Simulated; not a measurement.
Reactions of CH8N2OSi (`NC[SiH](N)O`).

Computed with an electronic-structure code on PBE0-D4/def2-TZVP structures; ΔE is electronic, products minus reactants. CCSD(T)/CBS adds triple-zeta CCSD(T) − MP2 to the extrapolated MP2 energy (def2 sets, frozen cores). This one scheme is used for every species. No spin–orbit coupling; open shells (•) take unrestricted orbitals. Each species was taken in one conformer, which may not be the lowest.

Problem. Order these by ΔE at CCSD(T)/CBS, lowest first. (Best estimate.)
A. `NC[SiH](N)O` + `ClCC1CO1` → `N[SiH](O)CCl` + `NCC1CO1`
B. `NC[SiH](N)O` → `NCN` + `O[SiH]`
C. `NC[SiH](N)O` + H–F → `N[SiH](O)F` + CH₃NH₂
D. `NC[SiH](N)O` + H₂O → `NC[SiH](O)O` + NH₃
E. `NC[SiH](N)O` → `[CH2]N`• + `N[SiH]O`•
F. `NC[SiH](N)O` + NH₃ → `NC[SiH](N)N` + H₂O
G. `NC[SiH](N)O` + `N[SiH2]OBF` → `N[SiH2]O[SiH](N)O` + `NCBF`

Solution. C (-39.1 kcal/mol), D (-10.2 kcal/mol), A (-2.1 kcal/mol), G (+0.9 kcal/mol), F (+13.0 kcal/mol), B (+73.3 kcal/mol), E (+86.7 kcal/mol).

Largest T1 diagnostic: 0.016, for `[CH2]N`•.

Wall-clock times of runs on species here: PBE0-D4/def2-TZVP vibrational analysis (12 runs), 0.8 s to 3.5 min each. They ran on 2 to 4 threads of various AMD EPYC and Arm Neoverse processors (where recorded). Some shared hosts; development build.
